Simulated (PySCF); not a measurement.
Identify the unknown among the candidates.

All candidates are C2H9FOSi2.

| technique | computed result |
| --- | --- |
| NMR, other nuclei | isotropic shieldings of nuclei other than C and H, by class: 268 (1 O), 327 (1 F), 367 (1 Si), 370 (1 Si) ppm [GIAO PBE0/pcSseg-1] |
| 1H NMR | chemical shifts (computed TMS as zero) by class: 5.32 (1 H), 5.26 (1 H), 5.02 (1 H), 0.44 (3 H), 0.24 (3 H) ppm [GIAO PBE0/pcSseg-1] |
| Rotational structure | rotational constants A, B, C: 3.879, 1.266, 1.086 GHz [GFN2-xTB] |
| 13C NMR | chemical shifts (computed TMS as zero) by class: 1.0 (1 C), 0.6 (1 C) ppm [GIAO PBE0/pcSseg-1] |
| Polarisability | 76.3 au [CAM-B3LYP/def2-SVPD] |
| UV, first state | lowest singlet excitation: 7.86 eV (158 nm, f = 0.008) [TDDFT CAM-B3LYP/def2-SVPD] |
| Triplet | lowest triplet excitation (Tamm–Dancoff): 7.47 eV [TDA CAM-B3LYP/def2-SVPD] |
| UV, strongest line | among the 8 lowest singlet transitions: S4 at 8.41 eV (147 nm, f = 0.091) [TDDFT CAM-B3LYP/def2-SVPD] |
| Dipole | 1.06 D [CAM-B3LYP/def2-SVPD] |

Electronic properties: PySCF, gas phase, density fitting. Levels stand in brackets. Geometry: GFN2-xTB, one conformer, isolated molecule. NMR classes are plain means over equivalent atoms (diastereotopic ones count apart unless rotation or inversion swaps them), as if these changed places fast.

Question: Which candidate is it?
A. `C[SiH2]O[Si@@H](C)F`
B. `C[SiH2]O[SiH2]CF`
C. `CO[C@@H](F)[SiH2][SiH3]`
D. `CCO[Si@H](F)[SiH3]`

Answer: A. It is `C[SiH2]O[Si@@H](C)F`. Numbering: `[CH3:1][SiH2:2][O:3][Si@@H:4]([CH3:5])[F:6]`. Its formula, C2H9FOSi2, gives 0 degrees of unsaturation, so no ring and no π bond. 2 carbons fall into 2 classes; from least to most shielded: Si-methyl carbon [C5] (1.0 ppm), Si-methyl carbon [C1] (0.6 ppm). Hydrogen classes from least to most shielded: 1 H on an oxygen-bound silicon, Si2 (5.32 ppm), 1 H on an oxygen-bound silicon, Si2 (5.26 ppm), 1 H on a fluorine-bound silicon, Si4 (5.02 ppm), 3 H on an Si-methyl carbon, C1 (0.44 ppm, a mean of values up to 0.8 ppm apart in this geometry), 3 H on an Si-methyl carbon, C5 (0.24 ppm). The other shieldings belong to: 268 ppm, siloxane oxygen [O3]; 327 ppm, silicon-bound fluorine [F6]; 367 ppm, fluorine-bound silicon [Si4]; 370 ppm, oxygen-bound silicon [Si2]. The optimised geometry has point group C1 and is an asymmetric top.

The others, at the same levels:
- `CCO[Si@H](F)[SiH3]` fails: its computed 13C shifts are 64.1 (1 C), 20.4 (1 C) ppm, 1H shifts are 5.55 (1 H), 4.38 (1 H), 3.98 (1 H), 3.26 (3 H), 1.37 (3 H) ppm and rotational constant A is 3.394 GHz (against 3.879 GHz).
- `C[SiH2]O[SiH2]CF` fails: its computed 13C shifts are 78.1 (1 C), -0.6 (1 C) ppm, 1H shifts are 5.19 (2 H), 5.15 (2 H), 4.97 (2 H), 0.35 (3 H) ppm and rotational constant A is 6.359 GHz (against 3.879 GHz).
- `CO[C@@H](F)[SiH2][SiH3]` fails: its computed 13C shifts are 118.3 (1 C), 59.4 (1 C) ppm, 1H shifts are 5.82 (1 H), 3.93 (1 H), 3.88 (1 H), 3.76 (3 H), 3.52 (3 H) ppm and rotational constant A is 3.120 GHz (against 3.879 GHz).

Each candidate is one conformer, not necessarily the lowest. Dipoles, sizes and rotational constants follow the conformer. The torsions of the flexible species, by atom-mapped SMILES:
- `[CH3:1][SiH2:2][O:3][Si@@H:4]([CH3:5])[F:6]`: C1–Si2–O3–Si4 26°, Si2–O3–Si4–C5 -134°
- `[CH3:1][CH2:2][O:3][Si@H:4]([F:5])[SiH3:6]`: C1–C2–O3–Si4 -173°, C2–O3–Si4–F5 -53°
- `[CH3:1][SiH2:2][O:3][SiH2:4][CH2:5][F:6]`: C1–Si2–O3–Si4 59°, Si2–O3–Si4–C5 -162°, O3–Si4–C5–F6 180°
- `[CH3:1][O:2][C@@H:3]([F:4])[SiH2:5][SiH3:6]`: C1–O2–C3–F4 66°, O2–C3–Si5–Si6 -46°

Time and hardware: 8 timed runs behind this (inputs of 15 atoms) took 17 to 70 s of wall time each (median 33 s), on one thread of Arm Neoverse N1 or Arm Neoverse V2 (where recorded). Among them: TDDFT PBE0/def2-SVPD, 26 s; PBE0/pcSseg-1 NMR shielding (4 runs), 17 to 34 s each; TDDFT CAM-B3LYP/def2-SVPD, 70 s. This isn't a like-for-like benchmark. Some hosts were shared with other jobs.
